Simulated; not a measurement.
Reaction (ligand exchange at the Al–C bond): `[CH3][AlH][C]1(O)BC1` + `O[SiH](F)F` → `[CH3][AlH][O][SiH](F)F` + `OC1BC1`

Calculated with an electronic-structure code (gas phase, PBE0-D4/def2-TZVP geometries, no zero-point term in ΔE). CCSD(T)/CBS is the MP2 limit (def2-TZVPP, def2-QZVPP) plus CCSD(T) − MP2 in def2-TZVPP, frozen cores. Functionals use def2-TZVPP. B3LYP here is the variant with VWN-RPA as its local correlation; programs differ in this. One conformer a species, not always the lowest.

`[CH3][AlH][C]1(O)BC1`:

Cartesian coordinates in Å:
```
C -1.206 1.752 -0.809
Al -0.939 -0.125 -0.363
C 0.738 -1.102 -0.168
O 0.669 -2.488 -0.178
B 1.911 -0.269 0.095
C 0.808 -0.199 1.182
H -1.954 2.221 -0.164
H -0.285 2.336 -0.741
H -1.576 1.841 -1.836
H -2.123 -1.181 -0.189
H -0.256 -2.755 -0.218
H 3.061 -0.051 -0.080
H 0.100 0.640 1.309
H 1.052 -0.618 2.160
```

`O[SiH](F)F`:

Cartesian coordinates in Å:
```
O -0.124 -1.113 0.605
Si -0.087 0.217 -0.308
F 1.397 0.595 -0.710
F -0.645 1.471 0.484
H 0.349 -1.151 1.438
H -0.890 -0.019 -1.508
```

`[CH3][AlH][O][SiH](F)F`:

```xyz
11

C     1.595   -0.850    1.488
Al    1.086   -0.066   -0.209
O    -0.559    0.286   -0.463
Si   -1.977    0.717   -1.043
F    -2.445   -0.312   -2.154
F    -1.880    2.131   -1.752
H     1.890   -0.067    2.195
H     0.774   -1.406    1.947
H     2.453   -1.520    1.384
H     2.076    0.300   -1.385
H    -3.013    0.788   -0.007
```

`OC1BC1`:

Cartesian coordinates in Å:
```
O -1.331 1.046 -0.280
C -0.429 0.229 0.405
B 1.074 0.478 0.340
C 0.492 -0.770 -0.318
H -2.065 0.499 -0.573
H -0.806 -0.196 1.339
H 1.995 1.215 0.444
H 0.559 -0.712 -1.407
H 0.510 -1.789 0.051
```

```
             level  ΔE (kJ/mol)  difference from CCSD(T)/CBS
            PBE-D4       -131.1                         24.5
         r2SCAN-D4       -147.7                          7.9
           PBE0-D4       -144.5                         11.1
          B3LYP-D4       -162.2                         -6.6
           ωB97X-V       -160.3                         -4.7
           ωB97M-V       -153.4                          2.2
            B2PLYP       -165.1                         -9.5
               PBE       -135.0                         20.6
            r2SCAN       -148.6                          7.0
              PBE0       -147.8                          7.8
             B3LYP       -168.5                        -12.9
     HF/def2-TZVPP       -208.2                        -52.6
    MP2/def2-TZVPP       -155.3                          0.3
SCS-MP2/def2-TZVPP       -166.0                        -10.4
   CCSD/def2-TZVPP       -167.3                        -11.7
CCSD(T)/def2-TZVPP       -156.3                         -0.7
     HF/def2-QZVPP       -209.9                        -54.3
    MP2/def2-QZVPP       -155.5                          0.1
SCS-MP2/def2-QZVPP       -166.3                        -10.7
      HF/CBS(def2)       -210.2                        -54.6
     MP2/CBS(def2)       -154.6                          1.0
    CCSD/CBS(def2)       -166.6                        -11.0
       CCSD(T)/CBS       -155.6                            0
```

Largest T1 diagnostic among the species: 0.014.

From PBE to PBE0 (25 % exact exchange), in def2-TZVPP and without D4, ΔE moves by −12.8 kJ/mol. The D4 term adds +6.3 kJ/mol with B3LYP and +3.3 kJ/mol with PBE0; it sums over pairs of atoms, weighted by their polarisabilities, and B3LYP, whose exchange is more repulsive, gets the larger term.

CCSD(T)/CBS has its own doubt, a few kJ/mol and more with outer-core shells, so smaller differences from it don't rank the levels.

Wall times of runs on species here (6 to 14 atoms): PBE-D4/def2-TZVPP single point (4 runs), 1.6 to 3.1 s each on 2 to 4 threads; r2SCAN-D4/def2-TZVPP single point (4 runs), 2.8 to 4.9 s each on 2 to 4 threads; B97M-V/def2-TZVPP single point (2 runs), 4.9 to 9 s each on 2 threads; wB97M-V/def2-TZVPP single point (4 runs), 6.5 to 13 s each on 2 to 4 threads; PBE0-D4/def2-TZVP relaxation (4 runs), 17 s to 4.6 min each on 2 to 4 threads; CCSD(T)/def2-TZVPP single point (4 runs), 24 s to 9.4 min each on 2 to 4 threads. They ran on Arm Neoverse V1 or Intel Xeon Platinum 8488C (where recorded). Some hosts were shared, so the times are rough. The program was a development build.
